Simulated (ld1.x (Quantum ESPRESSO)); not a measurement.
# PBE RRKJ dataset for K, fully relativistic all-electron reference.

* Element: potassium (K)
* Generator: ld1.x (Quantum ESPRESSO) 7.5
* Type: norm-conserving RRKJ (Kleinman–Bylander form)
* Functional: PBE
* Relativity: fully relativistic
* Frozen core: [Ar]
* Valence charge: 1
* Reference configuration: 3d0 4s0 4p1
* Partial waves: 4p (bound): rc 4.20 bohr; 3d (bound, empty): rc 4.20 bohr; 4s (bound, empty): rc 2.90 bohr
* Local potential: the s channel
* Core correction: a·sin(br)/r model core inside 2.45 bohr

Open shells are filled in proportion to 2j + 1 (rel_dist='average').

Does the generator finish with these settings?

Yes, a potential is produced and its reference levels are reproduced.

Estimate the cutoffs (Ry, on a coarse ladder) from which the occupation-weighted sum of valence levels, in a spherical-Bessel basis at the reference potential, stays within 10 and 1 mRy of its value at 400 Ry.

6 Ry and 6 Ry.

Does the potential have ghost states?

No extra level below or beside the all-electron valence levels (p1/2, p3/2, d3/2, d5/2, s, f tested).

Tests: 3d0 4s1 4p0; 3d0 4s0.5 4p0; 3d1 4s0 4p0; 3d0.5 4s0.5 4p0. Which has the largest error in its energy relative to the reference configuration, and how large is it?

3d0 4s1 4p0, with -4.7 meV (all-electron minus pseudo) on -1.55 eV.

Run time: the calculation behind this needed 1.1 s of wall time on one thread (processor not recorded).
